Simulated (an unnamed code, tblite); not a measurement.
Removing an electron: MgMe(SMe) (C2H6MgS). Total charge 0; singlet. Geometry: PBE-D4/def2-SVP. The unnamed code, gas phase; energy differences of separate SCF runs; the oxidised species was run as a doublet alone.

Cartesian coordinates in Å:
```
Mg 0.168 0.355 0.815
C 1.966 -0.149 1.772
H 2.848 0.241 1.222
H 2.090 -1.249 1.861
H 2.007 0.270 2.800
S -1.835 0.966 -0.213
C -1.797 0.029 -1.806
H -0.849 0.161 -2.364
H -2.615 0.429 -2.436
H -1.982 -1.053 -1.653
```

The xTB rows come from tblite. HOMO above LUMO, or a gap near zero within one spin, warns that the state may not be the lowest or that an electron is smeared out.

```json
{"level": "GFN1-xTB", "−HOMO (eV)": "10.37", "vertical IE (eV)": "13.50", "−LUMO (eV)": "7.17", "HOMO–LUMO gap (eV)": "3.20", "remarks": "–"}
{"level": "GFN2-xTB", "−HOMO (eV)": "9.20", "vertical IE (eV)": "12.15", "−LUMO (eV)": "7.20", "HOMO–LUMO gap (eV)": "2.01", "remarks": "–"}
{"level": "PBE-D4/def2-TZVP", "−HOMO (eV)": "5.16", "vertical IE (eV)": "8.20", "−LUMO (eV)": "1.59", "HOMO–LUMO gap (eV)": "3.56", "remarks": "gap within one spin near zero (+1 doublet)"}
{"level": "r2SCAN-D4/def2-TZVP", "−HOMO (eV)": "5.40", "vertical IE (eV)": "8.28", "−LUMO (eV)": "1.19", "HOMO–LUMO gap (eV)": "4.20", "remarks": "–"}
{"level": "PBE0-D4/def2-TZVP", "−HOMO (eV)": "6.32", "vertical IE (eV)": "8.43", "−LUMO (eV)": "0.92", "HOMO–LUMO gap (eV)": "5.39", "remarks": "–"}
```

  Raw xTB energy differences between charge states are shifted by several eV; the methods need an empirical correction for them.

Time and hardware: timed runs behind this (inputs of 10 atoms), on Intel Xeon at 2.5 GHz. For example: r2SCAN-D4/def2-TZVP single point in the unnamed code (2 runs), 8.6 to 10 s each on 4 threads. The hosts were shared, and the unnamed code was a development build.
